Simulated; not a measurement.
Polarisabilities and homonuclear dispersion coefficients (atomic units). All-electron calculation, scalar-relativistic Kohn-Sham, exchange-only LDA, spin-polarised, spherical densities, finite nucleus; open shells are filled with parallel spins first (spin-orbit coupling, left out, can overturn this in heavy ions); Fermi nuclear charge, rms radius of each element as measured or else 0.836 A^(1/3) + 0.57 fm. Program: a radial shooting solver on a logarithmic mesh with Libxc functionals. Response by self-consistent Sternheimer equations with the Hartree and adiabatic exchange-only LDA kernel, the relativistic mass of each level held fixed and spin-orbit coupling left out. For heavy and open-shell atoms this level of theory can miss by tens of per cent. "Uncoupled" leaves out the induced potential. Quadrupole and octupole values are given only where no p, d or f shell is open.

| species | configuration | alpha1 (bohr^3) | alpha1, uncoupled | C6 |
|---|---|---|---|---|
| Ho+ | [Xe] 4f11 6s1 | 65.78 | 105.3 | 535.6 |
| Ho2+ | [Xe] 4f11 | 9.455 | 24.75 | 45.30 |
| Ho3+ | [Xe] 4f10 | 5.325 | 10.56 | 28.03 |
| Ho4+ | [Xe] 4f9 | 3.974 | 7.221 | 19.59 |
| Ho5+ | [Kr] 4d10 4f9 5s2 5p5 | 3.280 | 5.862 | 14.43 |
| Ho6+ | [Kr] 4d10 4f9 5s2 5p4 | 2.738 | 4.823 | 10.72 |

Cost: 6 timed runs behind this took 1.3 to 1.5 s of wall time each (median 1.3 s), on one thread (processor not recorded).
